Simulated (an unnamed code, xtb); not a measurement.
## A geometry optimisation of CF2Si− with r2SCAN-D4/def2-SVPD

The starting geometry of this gas-phase doublet has its atoms placed at random.

```tsv
atom	x (Å)	y (Å)	z (Å)
C	-0.5940	0.7587	0.5050
F	-0.1482	-0.5901	0.4566
F	-1.0047	-0.0653	-0.7799
Si	1.6972	0.1577	-0.3089
```

Q: One run relaxed it with r2SCAN-D4/def2-SVPD. What is a likely outcome?

A: It ends as `F/[C]=[Si-]\F`. Contacts that open: C1–F2 (1.42 → 2.75 Å). Contacts that close: C1–F3 (1.58 → 1.36 Å), C1–Si4 (2.50 → 1.78 Å), F2–Si4 (2.13 → 1.75 Å).

The energy falls by 7.36 eV over 16 steps:

```json
{"step": "1", "E − E(last) (eV)": "7.358"}
{"step": "3", "E − E(last) (eV)": "2.589"}
{"step": "4", "E − E(last) (eV)": "2.380"}
{"step": "6", "E − E(last) (eV)": "2.052"}
{"step": "8", "E − E(last) (eV)": "1.072"}
{"step": "9", "E − E(last) (eV)": "0.463"}
{"step": "11", "E − E(last) (eV)": "0.045"}
{"step": "13", "E − E(last) (eV)": "0.003"}
{"step": "14", "E − E(last) (eV)": "0.000"}
{"step": "16", "E − E(last) (eV)": "0.000"}
```

Final geometry (Å):

```json
{"atom": "C", "x (Å)": "-0.2726", "y (Å)": "0.8238", "z (Å)": "-0.5622"}
{"atom": "F", "x (Å)": "0.6211", "y (Å)": "-1.2798", "z (Å)": "0.9731"}
{"atom": "F", "x (Å)": "-1.5609", "y (Å)": "0.4764", "z (Å)": "-0.8437"}
{"atom": "Si", "x (Å)": "1.1627", "y (Å)": "0.2407", "z (Å)": "0.3057"}
```

From the same start GFN2-xTB ends elsewhere, differing in C1–F2 (1.45 against 2.75 Å here), F2–Si4 (2.89 against 1.75 Å here).

From so rough a start the end depends on the optimiser's path, so another program may land elsewhere. The end wasn't checked by frequencies. Open shells are spin-unrestricted. Run with the unnamed code, 6.2 min on 1 thread of AMD EPYC (Zen 3), on a shared host.
